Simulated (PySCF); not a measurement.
CdI (SMILES [Cd][I]), doublet, geometry from GFN2-xTB (such geometries of metal compounds can be far from the true shape) (the spin is typed, not shown lowest) (core potentials on Cd, I).

The PySCF input:
```python
from pyscf import gto, scf, dft

mol = gto.M(
    atom='''
Cd   -0.00000000   -0.00000000   -1.49381317
I     0.00000000    0.00000000    1.35288740
''',
    basis='def2-svpd',
    ecp={'Cd': 'def2-svpd', 'I': 'def2-svpd'},
    spin=1,
    verbose=3,
)

mf = dft.UKS(mol)
mf.xc = 'b3lyp5'
mf.grids.atom_grid = (99, 590)
mf.grids.prune = None
mf.kernel()
```

Task: Estimate the total energy that B3LYP5/def2-SVPD run with PySCF returns for this input.

Result: -465.4440 Eh

Task: What HOMO energy does B3LYP5/def2-SVPD give?

Result: -6.21 eV

Task: Predict the Mulliken (on the basis functions themselves) charges in atom order from B3LYP5/def2-SVPD.

Result: Cd1 0.35, I2 -0.35

Task: Give the number of basis functions at the level B3LYP5/def2-SVPD.

Result: 69

These values belong to the state on which the SCF converged, which isn't shown to be the lowest.
